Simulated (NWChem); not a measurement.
```
         SMILES   formula  geometry optimised at
-  ------------  --------  ---------------------
A  COB(F)[SiH3]  CH6BFOSi          PBE0/def2-SVP
B          IBCl     BHICl    PBE-D3(BJ)/def2-SVP
C   C[Te][SiH3]   CH6SiTe          PBE0/def2-SVP
D          CBNC    C2H8BN    PBE-D3(BJ)/def2-SVP
```

**Question.** Rank by dipole moment, lowest first, as NWChem gives it at B3LYP/def2-SVP; def2 core potentials past Kr. Flexible species stand in one conformer each, which need not be the lowest.

**Answer.** B (0.28 D), C (1.05 D), D (1.75 D), A (2.33 D)
